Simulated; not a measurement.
The numbers below are computed, except where a source is named.
How relativity changes the ionisation of the actinium ion Ac3+ ([Rn]) to Ac4+ ([Hg] 6p5). Spin-unpolarised spherical Kohn-Sham, PBE, point nucleus unless stated (finite: rms radius 5.6697 fm), a radial shooting solver on a logarithmic mesh with Libxc functionals. A level marked "c x" has the speed of light scaled by that factor and shares open shells by 2j + 1; other Dirac levels either fill j = l - 1/2 first or share by 2j + 1.

level                               E(Ac3+) (hartree)  E(Ac4+) (hartree)  IE (eV)   HOMO  <r> HOMO (bohr)
non-rel.                                  -23724.8784        -23723.1889   45.972     6p            1.977
scalar-rel.                               -25702.6064        -25700.8864   46.804     6p            1.922
scalar-rel., finite nucleus               -25690.2031        -25688.4828   46.810     6p            1.922
Dirac, 2j+1 shares                        -25784.8137        -25783.0763   47.277  6p3/2            1.984
Dirac, low j first                        -25784.8137        -25783.1685   44.766  6p3/2            1.984
Dirac, 2j+1 shares, finite nucleus        -25772.1945        -25770.4570   47.281  6p3/2            1.984
Dirac, c x 2                              -24153.0300        -24151.3313   46.222  6p3/2            1.977
Dirac, c x 5                              -23790.5258        -23788.8350   46.010  6p3/2            1.977
Dirac, c x 100                            -23725.0412        -23723.3518   45.972  6p3/2            1.977

NIST Atomic Spectra Database: 45 eV (semi-empirical). The relativistic part of the total energy of Ac3+ is -2047 hartree (Dirac, 2j+1 shares, finite nucleus), 8.6 % of the non-relativistic value. Spin polarisation and multiplet splitting of open shells are left out at every level.

Beside tabulated values, note that relativity, absent from the non-relativistic runs, is large for the heavy elements, and spin-unpolarised runs miss the spin-polarisation part of the exchange energy of open shells, and scalar-relativistic runs lack spin-orbit coupling.

Run times: 18 timed runs behind this took 0.12 to 0.18 s of wall time each (median 0.17 s), on one thread (processor not recorded).
